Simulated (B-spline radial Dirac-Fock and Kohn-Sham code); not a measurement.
## How core holes in Lr³⁺ decay

System: Lr³⁺, [Rn] 5f14, inside a Watson sphere of charge -3 and radius 1.8 Å (a model of the Madelung potential; inside it an electron's potential energy is raised by 24.0 eV).

Model: one-electron (LDA, Dirac) transition rates at Dirac-Fock energies. Program: a radial B-spline solver.

Partial widths are in eV. Coster-Kronig decay leaves a hole in the same principal shell; its rates are the weakest part of the model, often 1.5 to 2.5 times too large and more for N holes. Holes without an open Auger channel, or with an unreliable SCF state, are not listed.

```
      hole  radiative  Auger  Coster-Kronig  total  fluorescence yield  lifetime (fs)
    K (1s)        142   2.60              0    145               0.982        0.00455
   L1 (2s)       4.45   2.41           11.5   18.4               0.242         0.0358
L2 (2p1/2)       7.44   3.17           2.59   13.2               0.564         0.0499
L3 (2p3/2)       6.05   5.23              0   11.3               0.536         0.0584
   M1 (3s)      0.239   1.93           19.2   21.4              0.0112         0.0308
M2 (3p1/2)      0.244   2.02           14.9   17.2              0.0142         0.0383
M3 (3p3/2)      0.275   3.13           9.41   12.8              0.0215         0.0513
M4 (3d3/2)      0.390   4.36          0.541   5.29              0.0738          0.124
M5 (3d5/2)      0.354   4.72              0   5.07              0.0698          0.130
   N1 (4s)     0.0176  0.678           15.4   16.1             0.00109         0.0409
N2 (4p1/2)     0.0205  0.724           12.1   12.9             0.00159         0.0511
N3 (4p3/2)     0.0132  0.852           9.14   10.0             0.00132         0.0658
N4 (4d3/2)    0.00977   1.01           5.53   6.55             0.00149          0.101
N5 (4d5/2)    0.00765   1.16           5.04   6.21             0.00123          0.106
N6 (4f5/2)   0.000334   1.06              0   1.06            0.000314          0.620
N7 (4f7/2)   0.000291   1.14              0   1.14            0.000256          0.580
```

Values without a named source are computed, but for edge energies of neutral atoms, which are taken from tables.
